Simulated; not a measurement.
C12H8ClI, relaxed as a singlet with RKS r2SCAN-D4/def2-SVP, starting from the GFN2-xTB geometry. Force threshold 0.03 eV/Å.

In the def2 sets I takes a core potential; there is no spin–orbit coupling.

Start:

```xyz
22

Cl   -1.802    1.678    1.345
C     2.389    0.511    2.533
C     2.750    0.852    1.240
C     1.903    0.593    0.178
C     0.666   -0.013    0.383
C     0.346   -0.350    1.701
C     1.171   -0.109    2.774
I    -1.575   -1.236    1.835
C    -1.549   -0.821   -0.243
C    -2.603   -1.049   -1.097
C    -2.449   -0.692   -2.429
C    -1.258   -0.135   -2.867
C    -0.212    0.077   -1.987
C    -0.333   -0.258   -0.640
H     3.046    0.730    3.359
H     3.695    1.340    1.059
H     2.192    0.879   -0.821
H     0.869   -0.368    3.776
H    -3.531   -1.464   -0.737
H    -3.266   -0.843   -3.117
H    -1.149    0.149   -3.902
H     0.701    0.529   -2.342
```

(1) Estimate the energy that the relaxation releases and the steps that it takes.

(2) Does the start keep its bonding and symmetry?

(3) Predict the relaxed structure.

## Answers

(1) 3.23 eV, in 35 steps; 5 min on 4 threads of Arm Neoverse V1 on a shared host. The force fell under the threshold at step 10, but the optimiser went on and released 3.055 eV more. No frequencies were taken in this run, so the end may be a saddle point.

(2) Bonds lost: C6–I8 (atoms count from 1). Bonds formed: Cl1–C6 (atoms count from 1).

(3) 
| atom | x (Å) | y (Å) | z (Å) |
| --- | --- | --- | --- |
| Cl1 | -1.463 | 1.372 | 1.930 |
| C2 | 2.467 | 0.770 | 2.443 |
| C3 | 2.826 | 0.076 | 1.285 |
| C4 | 1.856 | -0.222 | 0.326 |
| C5 | 0.517 | 0.156 | 0.504 |
| C6 | 0.183 | 0.862 | 1.673 |
| C7 | 1.144 | 1.168 | 2.641 |
| I8 | -1.273 | -2.562 | 1.228 |
| C9 | -1.373 | -1.258 | -0.439 |
| C10 | -2.313 | -1.530 | -1.438 |
| C11 | -2.390 | -0.698 | -2.558 |
| C12 | -1.528 | 0.395 | -2.679 |
| C13 | -0.594 | 0.655 | -1.675 |
| C14 | -0.499 | -0.161 | -0.535 |
| H15 | 3.219 | 1.007 | 3.201 |
| H16 | 3.863 | -0.235 | 1.127 |
| H17 | 2.127 | -0.772 | -0.581 |
| H18 | 0.844 | 1.716 | 3.537 |
| H19 | -2.980 | -2.390 | -1.342 |
| H20 | -3.128 | -0.912 | -3.336 |
| H21 | -1.584 | 1.048 | -3.554 |
| H22 | 0.080 | 1.513 | -1.757 |
Bond lengths: 13 × C–C 1.40 to 1.49 Å; 1 × C–Cl 1.74 Å; 1 × C–I 2.12 Å; 8 × C–H 1.09 Å.
